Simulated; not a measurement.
Results of a calculation; reference values are marked as such.
Cf70+, 28 electrons, occupied as [Ar] 3d10.

Level of theory: Dirac Kohn-Sham, relativistic LDA (MacDonald-Vosko exchange, VWN5 correlation), spin-unpolarised, spherical densities, finite nucleus; Fermi nuclear charge, rms radius 5.84 fm (estimated from 0.836 A^(1/3) + 0.57 fm) (a radial shooting solver on a logarithmic mesh with Libxc functionals).

Energy parts (eV):
part                       energy
total                  -770869.24
kinetic                 998222.40
electron-nucleus      -1870856.35
Hartree                 108694.77
exchange-correlation     -6930.06

Orbitals (lengths in bohr, moments of r in powers of bohr; r(max) is where P^2 peaks):
| orbital | occ. | eigenvalue (eV) | <1/r> | r(max) | <r> | small-component weight |
|---|---|---|---|---|---|---|
| 1s1/2 | 2 | -138847.0 | 136.9 | 0.007261 | 0.01247 | 1.47e-01 |
| 2s1/2 | 2 | -30382.26 | 35.25 | 0.04415 | 0.05129 | 3.52e-02 |
| 2p1/2 | 2 | -29591.69 | 35.24 | 0.03088 | 0.04111 | 3.54e-02 |
| 2p3/2 | 4 | -24379.40 | 24.53 | 0.04054 | 0.05204 | 2.92e-02 |
| 3s1/2 | 2 | -11052.79 | 13.04 | 0.1237 | 0.1315 | 1.27e-02 |
| 3p1/2 | 2 | -10700.27 | 12.95 | 0.1138 | 0.1226 | 1.27e-02 |
| 3p3/2 | 4 | -9415.850 | 10.10 | 0.1320 | 0.1407 | 1.09e-02 |
| 3d3/2 | 4 | -8884.227 | 9.973 | 0.1004 | 0.1204 | 1.07e-02 |
| 3d5/2 | 6 | -8625.939 | 9.434 | 0.1052 | 0.1256 | 1.03e-02 |

The highest occupied level is 3d5/2 at -8625.9 eV. The density falls to 0.001 e/bohr^3 at r = 0.48 bohr. Summed over all electrons, <r^2> = 0.3687 bohr^2, which gives a Langevin (diamagnetic) susceptibility term of -0.292 x 10^-6 cm^3/mol.

Run time: the run behind this took 0.07 s (wall time) on one thread (processor not recorded).
